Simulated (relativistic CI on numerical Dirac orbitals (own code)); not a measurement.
# Calculated levels, Rf XXVIII

Computed by Dirac-Coulomb-Breit CI, separate exchange-only KLI orbitals for each configuration, model QED, unscaled Slater integrals (own radial code, finite nucleus).

Configuration list (outside the closed core [Kr] 4d10 4f14): 5s2 5p6 5d9, 5s2 5p6 5d8 5f, 5s2 5p5 5d10, 5s2 5p6 5d8 6s, 5s2 5p6 5d8 5g, 5s2 5p5 5d9 5f, 5s 5p6 5d10, 5s2 5p6 5d8 6p, 5s2 5p6 5d7 5f 6s, 5s2 5p5 5d9 5g, 5s2 5p6 5d7 6s 6p, 5s 5p6 5d9 5f, 5s2 5p6 5d8 6d, 5s2 5p5 5d9 6s, 5s2 5p6 5d7 6s2, 5s2 5p6 5d6 5f 6s2, 5s2 5p6 5d6 5g 6s2, 5s2 5p5 5d7 5f 6s2. Double excitations out of closed p, d and f shells are left out; levels of such configurations are missing from the list, as are those of other unlisted configurations, and high levels can miss mixing partners.

The lowest level is 5s2 5p6 5d9 2D_5/2, with 100 % of that term; Hund's rules for 5s2 5p6 5d9 give 2D with J = 5/2, in agreement.

```
No.  Configuration  Term     J  E (cm⁻¹)    %     Next component (%)  Lifetime (s)
  1    5s2 5p6 5d9    2D   5/2         0  100                                     
  2    5s2 5p6 5d9    2D   3/2    183843  100                             1.00e-05
  3   5s2 5p5 5d10   2P°   3/2   1286944   62  22 5s2 5p6 5d8 5f 2P°      1.13e-10
  4     5d8(3F) 5f   4F°   5/2   1312002   28                 27 4D°      2.15e-09
  5     5d8(3F) 5f   4F°   7/2   1320478   46                 18 4D°      6.31e-09
  6     5d8(3F) 5f   4D°   3/2   1329708   25                 21 4P°      1.18e-10
  7     5d8(3F) 5f   2I°  13/2   1336499   41                 35 4I°              
  8     5d8(3F) 5f   4G°   9/2   1338805   36                 28 4F°      1.66e-04
  9     5d8(1D) 5f   2F°   5/2   1339426   37                 20 4D°      4.12e-10
 10     5d8(3F) 5f   4H°  11/2   1347333   41                 23 2H°      1.41e-02
 11     5d8(1D) 5f   2G°   7/2   1357908   28                 24 4D°      1.85e-09
 12     5d8(1D) 5f   2D°   3/2   1361567   49                 18 4D°      3.76e-10
 13     5d8(3F) 5f   4I°  15/2   1364123   85                 15 2K°      3.59e-03
 14     5d8(1G) 5f   2P°   1/2   1367999   44                 31 2S°      1.16e-09
 15     5d8(3F) 5f   2G°   9/2   1370343   41                 26 4F°      2.26e-05
 16     5d8(3F) 5f   2G°   9/2   1374366   35                 22 2H°      9.88e-05
 17     5d8(3F) 5f   4H°  13/2   1376118   69                 28 2I°      2.33e-03
 18     5d8(1D) 5f   2P°   1/2   1379129   52                 44 4D°      7.21e-10
 19     5d8(3F) 5f   2F°   7/2   1389644   45                 26 2G°      1.76e-09
 20     5d8(1D) 5f   2H°  11/2   1392522   47                 42 4G°      4.97e-04
 21     5d8(1S) 5f   2F°   5/2   1406829   37                 24 2D°      6.26e-09
 22     5d8(1D) 5f   2G°   9/2   1412840   44                 35 4F°      2.89e-04
 23     5d8(3F) 6s    4F   9/2   1417715   87                  13 2G      3.58e-07
 24     5d8(3F) 5f   4G°  11/2   1424977   49                 41 2H°      3.78e-04
 25     5d8(1D) 5f   2P°   3/2   1430694   30                 20 4P°      8.84e-12
 26     5d8(3F) 6s    2F   7/2   1433801   59                  26 4F      2.41e-08
 27     5d8(1S) 5f   2F°   5/2   1433874   35                 32 2D°      1.66e-09
 28     5d8(3P) 5f   2D°   3/2   1436207   34                 27 2P°      1.94e-11
 29     5d8(1D) 6s    2D   5/2   1442062   47                  45 4P      7.21e-08
 30     5d8(3F) 5f   4G°   7/2   1448431   34                 24 2G°      4.96e-12
```

Energies count from the lowest computed level; ° marks odd parity; lifetimes are radiative, by E1, M1, E2, M2, E3 decay to levels of this space only; some are left blank where a channel outside the calculation adds to the decay or the decay crosses a small, uncertain gap. Percentages are summed over parent terms; the parents shown are those of the largest component, closed shells are left out there.

The mean weight of the leading LS term, summed over parents, in these 30 levels is 49 %, and that of the leading jj configuration (from the same eigenvectors) 86 %, so jj coupling describes them better and the LS labels are nominal.

At this charge energies of transitions that change n are usually good to better than 1 %, and those within a shell (Δn = 0) to a few per cent.

LS names give the leading component of a level, which can be under half, so a name can repeat, a term be missing and a line seem to break the LS rules.

The calculation behind this took 4.6 s on one thread of Arm Neoverse N1. The host was shared, so the time is rough.
